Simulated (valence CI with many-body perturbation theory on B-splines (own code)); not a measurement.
The numbers below are computed, except where a source is named.
## Ra⁴⁶⁺: magnetic and hyperfine properties of the levels

Level of theory: valence CI with perturbative core correlation (CI+MBPT): six valence electrons over a frozen Dirac-Fock core [Kr], a basis of 7 s, 7 p, 8 d, 6 f, 4 g, 1 h functions for each j, with the one-electron correlation potential Σ1, the two-electron term Σ2, the three-electron term Σ3, Breit, model QED; selected CI, second order for the rest, scaled by the run's own slope (own B-spline code, finite nucleus).

The last digits are not significant, and no measured levels were compared; by estimate large intervals hold to a few tenths of a per cent, small ones and those within an open d or f shell to about a per cent. Among the levels kept, up to 690 cm⁻¹ of a level comes from second order outside the variational space, and about a tenth of that is noise between levels of different J, which matters for small intervals. The list stops below the first excitations out of the core. Only levels of the ground parity were solved; by the run's estimate the other parity begins above the list, which can be wrong where configurations are misplaced.

A/g_I is the dipole constant over the nuclear g factor μ/I (μ in nuclear magnetons, uniformly magnetised nucleus), B/Q the quadrupole constant per barn. Both hold the static response of the core; the bare values leave it out. Large factors of s and p1/2 electrons are usually good to 5 to 10 %; those of open d and f shells near neutrality can be off by tens of per cent, and small factors of p3/2, d and f electrons come from cancelling terms and can be off by a factor of two or in sign, in half-filled shells by more. B is blank for J = 1/2, where it vanishes, and for nearly pure S terms. Energies count from the lowest level. Levels with J = 0 are left out.

Levels are named by their leading jj configuration (3d3/2^4 stands for four electrons in 3d with j = 3/2), which in mixed levels can hold well under half, so a name can repeat and another be missing. Letters in brackets count levels of one name in rising energy.

| Level | E (eV) | g | A/g_I (MHz) | A/g_I bare | B/Q (MHz/b) | B/Q bare |
| --- | --- | --- | --- | --- | --- | --- |
| (4d3/2^4 4d5/2^2) J=4 | 0.00 | 1.231 | 18600 | 19400 | 35400 | 34100 |
| (4d3/2^4 4d5/2^2) J=2 | 3.64 | 1.249 | 18200 | 19100 | -22000 | -21200 |
| (4d3/2^3 4d5/2^3) J=3 [a] | 40.79 | 1.333 | 10600 | 11900 | -682 | -772 |
| (4d3/2^3 4d5/2^3) J=4 [a] | 41.43 | 1.186 | 19600 | 20200 | 33200 | 32200 |
| (4d3/2^3 4d5/2^3) J=1 [a] | 43.16 | 1.248 | 19800 | 20700 | -12800 | -12300 |
| (4d3/2^3 4d5/2^3) J=5 | 45.59 | 1.130 | 24500 | 24800 | 19000 | 18400 |
| (4d3/2^3 4d5/2^3) J=6 | 45.93 | 1.102 | 27600 | 27800 | -37800 | -36700 |
| (4d3/2^3 4d5/2^3) J=2 [a] | 48.68 | 0.995 | 33900 | 33600 | -25800 | -24800 |
| (4d3/2^3 4d5/2^3) J=3 [b] | 49.54 | 1.065 | 30000 | 30000 | 5050 | 4660 |
| (4d3/2^3 4d5/2^3) J=1 [b] | 55.95 | 1.251 | 10700 | 11600 | 26700 | 25700 |
| (4d3/2^3 4d5/2^3) J=4 [b] | 56.42 | 1.052 | 31100 | 31100 | -32400 | -31500 |
| (4d3/2^3 4d5/2^3) J=2 [b] | 56.60 | 1.122 | 25500 | 25800 | 50000 | 48300 |
| (4d3/2^3 4d5/2^3) J=3 [c] | 57.04 | 1.060 | 30800 | 30800 | -42700 | -41100 |
| (4d3/2^2 4d5/2^4) J=2 [a] | 84.51 | 1.432 | 980 | 2690 | -11100 | -10700 |
| (4d3/2^2 4d5/2^4) J=4 [a] | 87.75 | 1.105 | 26000 | 26100 | 8820 | 8750 |
| (4d3/2^2 4d5/2^4) J=3 [a] | 88.87 | 1.203 | 18100 | 18700 | -12600 | -12100 |
| (4d3/2^2 4d5/2^4) J=5 | 90.05 | 1.091 | 28300 | 28400 | -25900 | -24900 |
| (4d3/2^2 4d5/2^4) J=6 | 91.99 | 1.052 | 30800 | 30700 | -36100 | -34800 |
| (4d3/2^2 4d5/2^4) J=3 [b] | 92.99 | 0.984 | 35300 | 35000 | -423 | -389 |
| (4d3/2^2 4d5/2^4) J=1 | 93.48 | 0.983 | 35900 | 35500 | -11700 | -11300 |
| (4d3/2^2 4d5/2^4) J=4 [b] | 95.19 | 1.043 | 32300 | 32200 | 847 | 697 |
| (4d3/2^2 4d5/2^4) J=2 [b] | 95.54 | 1.050 | 31300 | 31200 | -24900 | -24100 |
| (4d3/2^2 4d5/2^4) J=2 [c] | 101.26 | 0.900 | 41900 | 41100 | 2220 | 2220 |
| (4d3/2^2 4d5/2^4) J=4 [c] | 103.54 | 1.157 | 22100 | 22500 | -41200 | -39800 |
| (4d3/2^2 4d5/2^4) J=2 [d] | 111.44 | 1.029 | 32000 | 31800 | 38700 | 37400 |
| (4d3/2 4d5/2^5) J=1 | 131.81 | 1.495 | -6180 | -4200 | -7610 | -7290 |
| (4d3/2 4d5/2^5) J=4 | 138.20 | 1.033 | 32300 | 32100 | -8630 | -7990 |
| (4d3/2 4d5/2^5) J=2 | 140.59 | 1.173 | 21700 | 22200 | -44800 | -43400 |
| (4d3/2 4d5/2^5) J=3 | 141.63 | 1.066 | 29400 | 29400 | -38800 | -37500 |

The calculation behind this took 20 min (wall time) on one thread of Intel Xeon at 2.3 GHz. The host was shared with other jobs.
